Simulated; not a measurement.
Reaction (substitution at a C–C bond): `C/C=[N]\[InH2]` + `FB[SeH]` → `C[Se]BF` + `C=[N][InH2]`

Gas-phase electronic energies from the program, PBE0-D4/def2-TZVP geometries. CCSD(T)/CBS adds triple-zeta CCSD(T) − MP2 to the extrapolated MP2 energy (def2 sets, frozen cores). DFT in def2-TZVPP. B3LYP here is the variant with VWN-RPA as its local correlation; programs differ in this. def2 core potentials past Kr. For In, Se outer-core shells are correlated without core-valence functions, which leaves a few kJ/mol of doubt a bond. Scalar relativity is left out up to krypton. Each species was taken in one conformer, which may not be the lowest.

Task: Is it downhill or uphill in electronic energy at CCSD(T)/CBS, and by how much? (An estimate is asked.)

Result: the program gave: Uphill: ΔE = +9.2 kcal/mol.

Task: What do these levels give: revPBE-D4, B97M-V, r2SCAN0-D4, PBE0, B3LYP, r2SCAN0, BHLYP, CAM-B3LYP, MP2/def2-SVP, HF/def2-TZVPP, CCSD(T)/def2-TZVPP, SCS-MP2/def2-QZVPP? (An estimate is asked.)

Result: The calculation gave: revPBE-D4 9.5, B97M-V 10.6, r2SCAN0-D4 10.2, PBE0 9.8, B3LYP 9.7, r2SCAN0 10.1, BHLYP 9.6, CAM-B3LYP 10.5, MP2/def2-SVP 12.3, HF/def2-TZVPP 8.7, CCSD(T)/def2-TZVPP 8.9, SCS-MP2/def2-QZVPP 8.4 kcal/mol.

Task: What do rigid-rotor, harmonic-oscillator terms from PBE0-D4/def2-TZVP frequencies (298.15 K, 1 bar) make of the CCSD(T)/CBS value? (An estimate is asked.)

Result: the program gave: ΔZPE = +0.7 kcal/mol, ΔH = +10.1 kcal/mol, ΔS = 7 J/(mol·K), ΔG = +9.6 kcal/mol.

Largest T1 diagnostic among the species: 0.017.

At CCSD(T), def2-SVP lies +3.9 kcal/mol from the extrapolated value and def2-TZVPP −0.3 kcal/mol. Leaving LDA and LC-ωPBE aside and taking each functional with its dispersion term where it has one, the values, not all of them listed here, spread over 1.5 kcal/mol, from ωB97M-V to B97M-V. LDA lies +3.5 kcal/mol from PBE without D4.

Wall times of runs on species here (5 to 10 atoms): revPBE-D4/def2-TZVPP single point (4 runs), 0.9 to 1.6 s each; PBE-D4/def2-TZVPP single point (4 runs), 1.1 to 2.2 s each; CCSD(T)/def2-SVP single point (4 runs), 1.6 to 4.5 s each; wB97M-V/def2-TZVPP single point (4 runs), 4.4 to 7.5 s each; PBE0-D4/def2-TZVP relaxation (4 runs), 13 to 36 s each; PBE0-D4/def2-TZVP vibrational analysis (4 runs), 41 to 93 s each. They ran on 2 to 4 threads of AMD EPYC 7B13 or Intel Xeon 6975P-C (where recorded). Some hosts were shared, and the program was a development build.
